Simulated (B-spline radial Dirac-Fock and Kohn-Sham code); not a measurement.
## f′ and f″ of Ts, 705.6 eV to 2.9844 keV

Model: the dispersion relation over Dirac-Hartree-Slater subshell photoionisation cross sections, with the Kissel-Pratt high-energy constant (isolated atom, no bound-bound lines or fine structure). Program: a B-spline atomic structure program. The forward scattering factor is f₀ + f′ + i f″.

Input of the calculation (task.json; shells as n, l, electrons):

```json
{"items": [{
  "Z": 117,
  "q": 0,
  "cfg": [[1, 0, 2], [2, 0, 2], [2, 1, 6], [3, 0, 2], [3, 1, 6], [3, 2, 10], [4, 0, 2], [4, 1, 6], [4, 2, 10], [4, 3, 14], [5, 0, 2], [5, 1, 6], [5, 2, 10], [5, 3, 14], [6, 0, 2], [6, 1, 6], [6, 2, 10], [7, 0, 2], [7, 1, 5]],
  "A": 294,
  "rrms": 6.1289,
  "do": "dispersion",
  "hv": [705.6, 836.5, 1000.0, 1143.0, 1253.6, 1486.9, 1534.0, 1728.0, 1756.0, 2000.0, 2926.0, 2984.4, 4000.0, 4436.0, 4510.9, 4820.0, 5414.7, 6000.0, 6403.9, 6930.3, 7163.0, 8047.8, 8241.0, 8349.0, 8609.0, 8996.0, 9251.7, 9808.0, 10760.0, 12000.0, 15000.0, 17479.3, 17970.0, 22162.9, 24209.8, 29510.0, 29710.0, 30000.0, 35150.0, 40000.0, 44610.0, 50000.0, 55500.0, 65710.0]
}]}
```

Run with: `python xray2_run.py task.json out`

Edges near this range: N1 3621.2 eV, N2 3371.8 eV, N3 2368.2 eV, N4 1965.0 eV, N5 1811.0 eV, N6 1282.8 eV, N7 1236.5 eV, O1 999.2 eV, O2 882.1 eV, O3 583.6 eV.

| hν (eV) | λ (Å) | f′ (e) | f″ (e) |
| --- | --- | --- | --- |
| 705.6 | 17.57 | -73.954 | 12.727 |
| 836.5 | 14.82 | -74.672 | 13.625 |
| 1000 | 12.40 | -78.407 | 14.764 |
| 1143 | 10.85 | -86.809 | 14.388 |
| 1253.6 | 9.890 | -121.025 | 14.518 |
| 1486.9 | 8.338 | -56.359 | 60.169 |
| 1534 | 8.082 | -53.318 | 57.809 |
| 1728 | 7.175 | -46.838 | 49.525 |
| 1756 | 7.061 | -46.847 | 48.554 |
| 2000 | 6.199 | -39.637 | 52.151 |
| 2926 | 4.237 | ? | ? |
| 2984.4 | 4.154 | -20.779 | 34.766 |

Question: What are f′ and f″ at 2926 eV?

Answer: f′ = -21.237 and f″ = 35.627 electrons. By the optical theorem f″ corresponds to a photoabsorption cross section 2 rₑ λ f″ = 851000 b.
